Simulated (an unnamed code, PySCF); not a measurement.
Al2(mu-H)2(Br)4 (Al2Br4H2), SMILES [Br][AlH][Br].[AlH]([Br])[Br] (of the two monomers; the molecule is their bridged dimer), neutral, multiplicity 1. Atoms are numbered in the order given.

```xyz
8

Al     0.0000     0.0000     1.2834
Al     0.0000     0.0000    -1.2834
H     -1.1653     0.0000     0.0000
Br     0.0000     1.9877     2.3062
Br     0.0000    -1.9877     2.3062
H      1.1653     0.0000     0.0000
Br     0.0000     1.9877    -2.3062
Br     0.0000    -1.9877    -2.3062
```
Charge 0, spin multiplicity 1.

Coordinates come from a PBE0-D3(BJ)/def2-SVP optimisation. The isomer is the one that the SMILES or the coordinates give; other isomers of the formula were not compared.

Two levels are set side by side: PBE-D3(BJ)/def2-SVP (unnamed code) and PBE0-D3(BJ)/def2-SVP (unnamed code). Each level has its own optimised geometry; the coordinates shown are those of the second. Frequencies come from the Hessian of PySCF at each geometry. Differences are taken from unrounded values.

| quantity | PBE0-D3(BJ) |
|---|---|
| mean bond length (Å) | 2.049 |
| bond Al1–Al2 (Å) | 2.567 |
| bond Al1–Br4 (Å) | 2.235 |
| bond Al1–Br5 (Å) | 2.235 |
| bond Al2–Br7 (Å) | 2.235 |
| bond Al2–Br8 (Å) | 2.235 |
| bond Al1–H3 (Å) | 1.734 |
| bond Al1–H6 (Å) | 1.734 |
| bond Al2–H3 (Å) | 1.734 |
| bond Al2–H6 (Å) | 1.734 |
| highest harmonic wavenumber (cm⁻¹) | 1578 |
| mean harmonic wavenumber (cm⁻¹) | 550 |
| zero-point energy (kcal/mol) | 14.16 |

Q: What does PBE-D3(BJ) give, and how far is it from PBE0-D3(BJ)? (Estimate from the structure and the level; the computed values follow.)

A: 
| quantity | PBE-D3(BJ) | PBE-D3(BJ) minus PBE0-D3(BJ) |
|---|---|---|
| mean bond length (Å) | 2.065 | 0.015 |
| bond Al1–Al2 (Å) | 2.585 | 0.018 |
| bond Al1–Br4 (Å) | 2.251 | 0.016 |
| bond Al1–Br5 (Å) | 2.251 | 0.016 |
| bond Al2–Br7 (Å) | 2.251 | 0.016 |
| bond Al2–Br8 (Å) | 2.251 | 0.016 |
| bond Al1–H3 (Å) | 1.748 | 0.014 |
| bond Al1–H6 (Å) | 1.748 | 0.014 |
| bond Al2–H3 (Å) | 1.748 | 0.014 |
| bond Al2–H6 (Å) | 1.748 | 0.014 |
| highest harmonic wavenumber (cm⁻¹) | 1523 | -55 |
| mean harmonic wavenumber (cm⁻¹) | 528 | -22 |
| zero-point energy (kcal/mol) | 13.60 | -0.56 |

Exact exchange shortens and stiffens bonds; PBE has none. Differences between two approximate levels are no errors against the true value.
